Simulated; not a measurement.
The gradient vanishes at this geometry of [Si(OH)4]+ (point group Cs).

```xyz
9

O      1.1332     1.4173     0.0897
Si     0.0000     0.1750     0.0126
O     -1.2540    -0.9177    -0.0691
O     -1.1332     1.4173     0.0897
O      1.2540    -0.9177    -0.0691
H      2.0311     1.2649    -0.2766
H     -1.2387    -1.8521     0.2139
H     -2.0311     1.2649    -0.2766
H      1.2387    -1.8521     0.2139
```
Charge +1, spin multiplicity 2.

Problem. Is this stationary point a minimum or a saddle point for PBE/def2-TZVP, unrestricted? Give the evidence from the Hessian.

Solution. First-order saddle, 191i cm⁻¹. Vibrational wavenumbers (cm⁻¹): 191i, 105, 214, 344, 359, 415, 435, 463, 485, 635, 674, 675 (the lowest ones). The lowest imaginary mode moves mainly H7, H9, H8, H6. Stepping along it and relaxing lowers the energy by 43.5 kcal/mol: the bonds are kept (that point against this one: O–Si 1.61/1.64/1.66 against 1.67/1.68 Å; sorted bond angles differing by up to 60°, perhaps another electronic state), and the point group is then Cs (first-order saddle, 125i cm⁻¹). Further pushes lead 0.65 kcal/mol lower still, to a minimum (same bonds; C2). At the final point <S²> = 0.75.
